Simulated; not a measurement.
Species: RbI, charge 0, multiplicity 1. SMILES: [Rb][I]
Geometry from a B3LYP-D3(BJ)/def2-TZVP optimisation:
```
Rb
I 1 3.2609
```
Charge 0, spin multiplicity 1.

Wanted: atomisation energy, in kcal/mol. Conventions: def2 sets with scalar-relativistic core potentials past Kr; no spin-orbit coupling; STO-3G and 3-21G all-electron and non-relativistic; atomisation electronic, to ground-state atoms; open shells spin-unrestricted. First-principles rows: single points at B3LYP-D3(BJ) geometries.

```csv
species,coefficient,"E at HF/3-21G, Eh","E at PBE0/def2-TZVPD, Eh"
[Rb][I],-1,-9812.64041,-321.89914
I atom,+1,-6887.84045,-297.69320
Rb atom,+1,-2924.71350,-24.08178
```

 1 Eh = 627.5095 kcal/mol.

Task: Work the quantity out at each level.

Result: 
- HF/3-21G: the sum of coefficient times E is 0.08646 Eh, or 54.25 kcal/mol. Result: 54.3 kcal/mol.
- PBE0/def2-TZVPD: the sum of coefficient times E is 0.12416 Eh, or 77.91 kcal/mol. Result: 77.9 kcal/mol.
